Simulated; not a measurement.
All-electron atom: the gallium ion Ga2+ in [Ar] 3d10 4s1 (the NIST ground configuration).

Calculated with a radial shooting solver on a logarithmic mesh with Libxc functionals: non-relativistic Kohn-Sham, SCAN, spin-unpolarised, spherical densities, point nucleus; meta-GGA in the generalised Kohn-Sham scheme.

Energy parts (eV):
total: -52355.337
kinetic: 52321.425
electron-nucleus: -124752.417
Hartree: 22108.609
exchange-correlation: -2032.953

Orbitals (lengths in bohr, moments of r in powers of bohr; <r^-3> diverges for s and p1/2):
orbital  occ.  eigenvalue (eV)  <r^-3>       <r^4>     <r^2>      <r>
1s          2        -10141.35       -  0.00002734  0.003275  0.04944
2s          2        -1264.322       -    0.005759   0.05767   0.2212
2p          6        -1120.298   844.6    0.004110   0.04522   0.1922
3s          2        -168.4301       -      0.4116    0.5045   0.6614
3p          6        -121.0268   110.2      0.5272    0.5494   0.6830
3d         10         -40.3849   11.84       1.643    0.8088   0.7917
4s          1         -25.6059       -       39.77     5.056    2.110

The highest occupied level is 4s at -25.606 eV. For comparison, the ionisation energy in NIST's Atomic Spectra Database is 30.726 eV (measured). In exact Kohn-Sham theory the highest level is minus the ionisation energy, but local and semilocal functionals leave it too shallow, through self-interaction and a potential that decays too fast; potentials with the right tail come closer.

Beside tabulated values, note that spin-unpolarised runs miss the spin-polarisation part of the exchange energy of open shells.

Time and hardware: the run behind this took 0.14 s (wall time) on one thread (processor not recorded).
